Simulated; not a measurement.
Reaction (cleavage of the B–Si bond): `B[SiH2]BO` + `C=CN[SiH3]` → `BN([SiH3])C=C` + `OB[SiH3]`

Computed with an electronic-structure code on PBE0-D4/def2-TZVP structures; ΔE is electronic, products minus reactants. CCSD(T)/CBS adds triple-zeta CCSD(T) − MP2 to the extrapolated MP2 energy (def2 sets, frozen cores). This one scheme is used for every species. Functionals use def2-TZVPP. Each species was taken in one conformer, which may not be the lowest.

```tsv
level	ΔE (kJ/mol)
PBE-D4	-139.6
r2SCANh-D4	-144.7
ωB97X-V	-148.7
B2PLYP	-152.6
r2SCANh	-143.8
HF/def2-QZVPP	-148.8
MP2/def2-QZVPP	-161.6
SCS-MP2/def2-QZVPP	-159.2
```

Q: What does CCSD(T)/CBS give? (An estimate is asked.)

A: the program gave: -154.1 kJ/mol. The listed levels differ from it by 14.5, 9.4, 5.4, 1.5, 10.3, 5.3, -7.5, -5.1 kJ/mol.

Largest T1 diagnostic among the species: 0.016.

At CCSD(T), def2-SVP lies −14.0 kJ/mol from the extrapolated value and def2-TZVPP −1.9 kJ/mol. In def2-TZVPP, CCSD(T) changes the Hartree–Fock value by −7.4 kJ/mol (the triples alone add −1.9 kJ/mol) and MP2 changes it by −14.1 kJ/mol.

CCSD(T)/CBS has its own doubt, a few kJ/mol and more with outer-core shells, so smaller differences from it don't rank the levels.

Wall times of runs on species here: PBE0-D4/def2-TZVP vibrational analysis (4 runs), 57 to 89 s each. They ran on 2 threads of various AMD EPYC, Arm Neoverse and Intel Xeon processors, plus one NVIDIA H100 GPU for 2 of the runs. Shared hosts and GPUs; development build.
